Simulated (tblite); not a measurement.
Compound: C₆H₁₃NO₂Si.
Structure used (GFN2-xTB), in Å, numbered top down from 1:
```
atom  x, y, z in Å
C1     3.8994    0.1031   -0.3807
C2     2.4838   -0.3963   -0.2603
O3     2.1344   -1.5326   -0.5156
N4     1.5490    0.4774    0.1560
Si5   -0.0383   -0.2645    0.2878
C6    -1.1899    1.1004    0.9345
C7    -2.6239    0.6499    0.6668
O8    -2.8925    0.3988   -0.6908
C9    -2.3328   -0.7896   -1.1969
C10   -0.8141   -0.7297   -1.3768
H11    3.9407    0.9280   -1.0893
H12    4.2476    0.4598    0.5868
H13    4.5435   -0.7015   -0.7234
H14    1.8080    1.4187    0.3991
H15    0.0272   -1.3678    1.2495
H16   -1.0800    1.2876    2.0011
H17   -1.0280    2.0472    0.4185
H18   -2.8391   -0.2517    1.2606
H19   -3.3364    1.4299    0.9528
H20   -2.5900   -1.6296   -0.5339
H21   -2.8297   -0.9426   -2.1595
H22   -0.4602   -1.6885   -1.7492
H23   -0.5834    0.0207   -2.1351
```

Method: GFN2-xTB as coded in tblite; computed harmonic values from a numerical Hessian at the method's own geometry, unscaled. Against measured fundamentals such values can be off by several per cent, at times by over 20. Modes of hydrogen on silicon can be 10 to 20 % off. One conformer, not necessarily the lowest.

Harmonic wavenumbers (cm⁻¹): 59.1, 74.4, 76.5, 94.0, 121.4, 158.1, 198.1, 231.0, 243.4, 383.0, 384.9, 405.4, 500.4, 529.7, 571.8, 585.9, 625.7, 684.7, 712.9, 721.9, 789.4, 805.1, 835.8, 893.4, 953.2, 960.2, 990.0, 994.7, 1001.7, 1004.9, 1060.2, 1106.2, 1143.7, 1154.6, 1179.2, 1199.3, 1249.8, 1286.3, 1309.2, 1343.8, 1354.4, 1365.8, 1392.9, 1447.3, 1455.3, 1462.8, 1464.0, 1473.1, 1479.6, 1710.2, 2263.2, 2857.0, 2859.3, 2944.3, 2950.3, 2975.3, 2986.3, 3002.0, 3018.6, 3021.4, 3025.7, 3062.5, 3476.6.

A = 2779, B = 625.1, C = 551.3 MHz; mass 159.072 u (most abundant isotopes); point group C1, symmetry number 1.

**Question.** Zero-point energy?

**Answer.** Half the sum of the wavenumbers: 40835 cm⁻¹ = 488.50 kJ/mol.

**Question.** What is S at 298.15 K and 1 bar for an ideal gas of classical rigid rotors and harmonic oscillators?

**Answer.** Translation 172.08, rotation 126.34, vibration 150.48: S = 448.9 J/(mol K).

**Question.** And Cp and H(298.15 K) − H(0)?

**Answer.** Cp = 189.59 J/(mol K), of which vibrations give 156.33 (their classical limit is 63 R = 523.8); H(298.15 K) − H(0) = 33.50 kJ/mol without the zero-point energy, 23.58 from vibrations.

**Question.** What must be added to the electronic energy to get the Gibbs energy at 298.15 K and 1 bar?

**Answer.** ZPE + [H(298.15 K) − H(0)] − T·S = 488.50 + 33.50 − 133.84 = 388.16 kJ/mol.

**Question.** Which modes carry the vibrational entropy at 298.15 K?

**Answer.** 59.1 cm⁻¹: 18.77; 74.4 cm⁻¹: 16.88; 76.5 cm⁻¹: 16.65; 94.0 cm⁻¹: 14.96; 121.4 cm⁻¹: 12.88; 158.1 cm⁻¹: 10.76 J/(mol K); the other 57 give 59.58 together.

Hindered rotation and anharmonicity are outside this model. Other conformers, if any are populated, would add a mixing term that is left out. The structure is chiral; the term R ln 2 for an equal mix with its mirror image is left out.

The GFN2-xTB harmonic vibrations run behind this (23 atoms in its input) needed 1.1 s of wall time on one thread of Arm Neoverse V2. The host was shared with other jobs.
